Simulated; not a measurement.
Reaction: BH2S (SMILES B[S], doublet) → BH2S (SMILES [BH]S, doublet)
Each species at its own B3LYP-D3(BJ)/def2-TZVP minimum.

Wanted: isomerisation energy (enthalpy at 298 K, B3LYP-D3(BJ) rigid-rotor harmonic-oscillator terms), in kcal/mol. UHF or UKS for unpaired electrons; spin-orbit terms are left out. CBS(X,Y): correlation extrapolated as X^-3, Hartree-Fock from the larger set (Q,5: extrapolated as (X+1)exp(-9√X)). A bracket is a step between two methods taken in the basis named. Functionals run without relativity, which enters their misses. 'core' is core correlation in cc-pwCVTZ (1s frozen past Ne), 'X2C' scalar relativity in cc-pVTZ-DK, both at CCSD(T).

CCSD(T)/CBS(cc-pV(Q+d)Z,cc-pV(5+d)Z) + [CCSDT(Q) - CCSD(T)]/cc-pV(T+d)Z + [CCSDTQ - CCSDT(Q)]/cc-pV(D+d)Z + core + X2C gives 20.6 kcal/mol.

Q: What does PBE/def2-TZVPD give here, and how do the other levels compare?

A: PBE gives 20.4 kcal/mol, 0.2 kcal/mol below it. Differences of the others: r2SCAN/def2-TZVPD -1.1; B3LYP/def2-TZVPD 2.1; wB97M-V/def2-TZVPD 1.6; CCSD(T)/CBS(cc-pV(Q+d)Z,cc-pV(5+d)Z) + core + X2C -0.1 kcal/mol. Nearer than PBE: CCSD(T)/CBS(cc-pV(Q+d)Z,cc-pV(5+d)Z) + core + X2C.
